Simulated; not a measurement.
Reactions of CH$_{9}$NOSi$_{2}$ (`C[Si](N)(O)[SiH3]`).

Computed with an electronic-structure code on PBE0-D4/def2-TZVP structures; ΔE is electronic, products minus reactants. CCSD(T)/CBS adds triple-zeta CCSD(T) − MP2 to the extrapolated MP2 energy (def2 sets, frozen cores). This one scheme is used for every species. For Ge outer-core shells are correlated without core-valence functions, which leaves a few kJ/mol of doubt a bond. Scalar relativity is left out up to krypton. Each species was taken in one conformer, which may not be the lowest.

| reaction | CCSD(T)/CBS(def2) (kJ/mol) |
| --- | --- |
| `C[Si](N)(O)[SiH3]` + NH₃ → `C[Si](N)(N)[SiH3]` + H₂O | 45 |
| `C[Si](N)(O)[SiH3]` + H₂S → `C[Si](O)([SiH3])S` + NH₃ | -12 |
| `C[Si](N)(O)[SiH3]` → `C[Si]N` + `O[SiH3]` | 178 |
| `C[Si](N)(O)[SiH3]` → `N[SiH3]` + `C[Si]O` | 201 |
| `C[Si](N)(O)[SiH3]` + `N[SiH2]O[SiH3]` → `[SiH3]N[SiH2]O[SiH3]` + `C[SiH](N)O` | -64 |
| `C[Si](N)(O)[SiH3]` → `C[SiH2]O[SiH2]N` | -114 |
| `C[Si](N)(O)[SiH3]` + SiH₄ → `N[Si](O)([SiH3])[SiH3]` + CH₄ | ? |
| `C[Si](N)(O)[SiH3]` + `O[SiH2]O` → `O[SiH](O)[SiH3]` + `C[SiH](N)O` | ? |
| `C[Si](N)(O)[SiH3]` + `[OH][GeH2][F]` → `[F][GeH2][O][SiH3]` + `C[SiH](N)O` | ? |
| `C[Si](N)(O)[SiH3]` → `CN([SiH3])[SiH2]O` | 29 |

Q: Fill in the missing values. (An estimate is asked.)

A: The calculation gave: `C[Si](N)(O)[SiH3]` + SiH₄ → `N[Si](O)([SiH3])[SiH3]` + CH₄: +7.5 kJ/mol; `C[Si](N)(O)[SiH3]` + `O[SiH2]O` → `O[SiH](O)[SiH3]` + `C[SiH](N)O`: +2.8 kJ/mol; `C[Si](N)(O)[SiH3]` + `[OH][GeH2][F]` → `[F][GeH2][O][SiH3]` + `C[SiH](N)O`: -107.2 kJ/mol.

Largest T1 diagnostic: 0.014, for `C[Si]O`.

Wall times of runs on species here (3 to 15 atoms): PBE0-D4/def2-TZVP relaxation (22 runs), 0.6 s to 4 min each on 2 to 4 threads, plus one NVIDIA H100 GPU for 6 of the runs; PBE0-D4/def2-TZVP vibrational analysis (15 runs), 0.8 s to 2.5 min each on 2 to 4 threads, plus one NVIDIA H100 GPU for one of the runs. They ran on various AMD EPYC and Arm Neoverse processors (where recorded). Some hosts and some GPUs were shared with other jobs. The program was a development build.
